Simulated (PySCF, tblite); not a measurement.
Isomers of C5H13P3, one GFN2-xTB conformer each. Single-point energies are computed at PBE0/pcSseg-1 (PySCF, gas phase, no added dispersion term), electronic only.

Question: Rank them by PBE0/pcSseg-1 energy, lowest first (kcal/mol).
A. `[CH3:1][P:2]1[CH2:3][CH2:4][P:5]([PH2:6])[CH2:7][CH2:8]1` with C4–P5–P6–H 174° and 82°, C1–P2–C3–C4 -167°, P2–C3–C4–P5 67°, C3–C4–P5–P6 52°, C4–P5–C7–C8 49°
B. `[CH2:1]=[C:2]([CH3:3])[P:4]([CH2:5][PH2:6])[CH2:7][PH2:8]` with C1–C2–P4–C5 134°, C2–P4–C5–P6 -179°, P4–C5–P6–H 156° and -111°, C2–P4–C7–P8 148°, P4–C7–P8–H 173° and 80°
C. `[PH2:1][CH2:2][P:3]1[CH2:4][CH2:5][PH:6][CH2:7][CH2:8]1` with H–P1–C2–P3 -162° and -69°, P1–C2–P3–C4 -171°, C2–P3–C4–C5 164°, P3–C4–C5–P6 -74°, C4–C5–P6–C7 65°, C5–P6–C7–C8 -65°

Answer: A (0.0), C (11.6), B (45.2).

As drawn, the highest has a C=C bond outside aromatic rings, which the lowest lacks. GFN2-xTB itself gives, in the same order: 0.0, 18.5, 40.7. Both levels put the same isomer lowest; measured from each level's own lowest isomer, the values differ by up to 6.9 kcal/mol (PCP1CCPCC1: 18.5 against 11.6).

Which frontier levels, dipoles and rotational constants go with these structures?

```csv
SMILES,"HOMO (eV, PBE0/pcSseg-1)",LUMO (eV),dipole (D),"A, B, C (MHz)"
CP1CCP(P)CC1,-6.21,0.35,0.90,"1918, 806.0, 796.9"
PCP1CCPCC1,-6.75,0.41,1.20,"2762, 620.8, 547.7"
C=C(C)P(CP)CP,-6.24,-0.15,1.68,"1896, 808.2, 610.3"
```

What happens when harmonic zero-point energies from GFN2-xTB frequencies are added?

```
       SMILES  ZPE (kcal/mol)  electronic (kcal/mol)  with ZPE (kcal/mol)
 CP1CCP(P)CC1           104.1                    0.0                  0.0
   PCP1CCPCC1           102.9                   11.6                 10.4
C=C(C)P(CP)CP           100.1                   45.2                 41.3
```

The zero-point energies span 4.0 kcal/mol. The order is unchanged.

Wall times with 21 atoms in the input, where recorded: PBE0/pcSseg-1 NMR shielding in PySCF (3 runs), 37 s to 2.7 min each. They ran on one thread of Arm Neoverse V2 (where recorded). Some hosts were shared with other jobs.
